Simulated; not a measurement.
`FCS[SiH2]Cl` → `FCS` + `[SiH]Cl`  (silylene formation by 1,1-elimination)

Gas-phase electronic energies from the program, PBE0-D4/def2-TZVP geometries. CCSD(T)/CBS adds triple-zeta CCSD(T) − MP2 to the extrapolated MP2 energy (def2 sets, frozen cores). This one scheme is used for every species. DFT in def2-TZVPP. One conformer a species, not always the lowest.

| level | ΔE (eV) |
| --- | --- |
| PBE0-D4 | 2.74 |
| CCSD/def2-TZVPP | 2.51 |

Task: What does CCSD(T)/CBS give? (Best estimate.)

Result: Computed: +2.64 eV. The listed levels differ from it by 0.10, -0.13 eV.

Largest T1 diagnostic among the species: 0.013.

From PBE to PBE0 (25 % exact exchange), in def2-TZVPP and without D4, ΔE moves by +0.15 eV. The D4 term adds +0.19 eV with B3LYP and +0.10 eV with PBE0; it sums over pairs of atoms, weighted by their polarisabilities, and B3LYP, whose exchange is more repulsive, gets the larger term. In def2-TZVPP, CCSD(T) changes the Hartree–Fock value by +0.11 eV (the triples alone add +0.04 eV) and MP2 changes it by +0.35 eV.

B3LYP here is the variant with VWN-RPA as its local correlation; programs differ in this.

CCSD(T)/CBS has its own doubt, a few kJ/mol and more with outer-core shells, so smaller differences from it don't rank the levels.

Wall times of runs on species here (3 to 9 atoms): PBE0-D4/def2-TZVPP single point (3 runs), 0.91 to 3.5 s each on 2 to 4 threads; PBE0-D4/def2-TZVP vibrational analysis (2 runs), 11 to 38 s each on 2 threads. The processor was Arm Neoverse V1 (where recorded). Some hosts were shared, so the times are rough. The program was a development build.
